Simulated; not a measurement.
Consider the substitution at a C–C bond: `CCCC(=O)CCC` + `C[S][Mg][OH]` → `C[O][Mg][S]C` + `CCCC(=O)CC`.

Gas-phase electronic energies from the program, PBE0-D4/def2-TZVP geometries. CCSD(T)/CBS is the MP2 limit (def2-TZVPP, def2-QZVPP) plus CCSD(T) − MP2 in def2-TZVPP, frozen cores. For Mg outer-core shells are correlated without core-valence functions, which leaves a few kJ/mol of doubt a bond. One conformer a species, not always the lowest.

```tsv
species	HF/def2-QZVPP energy (Eh)
`CCCC(=O)CCC`	-348.25032
`C[S][Mg][OH]`	-712.36873
`C[O][Mg][S]C`	-751.40245
`CCCC(=O)CC`	-309.19892
```

Problem. Work out ΔE.

Solution. ΔE = (-751.40245) + (-309.19892) − (-348.25032) − (-712.36873) = 0.01768 Eh = +46.4 kJ/mol. CCSD(T)/CBS gives +61.9 kJ/mol.

Largest T1 diagnostic among the species: 0.012.

From BLYP to BHLYP (50 % exact exchange), in def2-TZVPP and without D4, ΔE moves by +4.5 kJ/mol. The D4 term adds +3.9 kJ/mol with B3LYP and +2.4 kJ/mol with PBE0; it sums over pairs of atoms, weighted by their polarisabilities, and B3LYP, whose exchange is more repulsive, gets the larger term.

B3LYP here is the variant with VWN-RPA as its local correlation; programs differ in this.

Wall times of runs on species here: PBE0-D4/def2-TZVP vibrational analysis (2 runs), 80 to 98 s each. They ran on 2 to 4 threads of Intel Xeon 6975P-C (where recorded). Some shared hosts; development build.
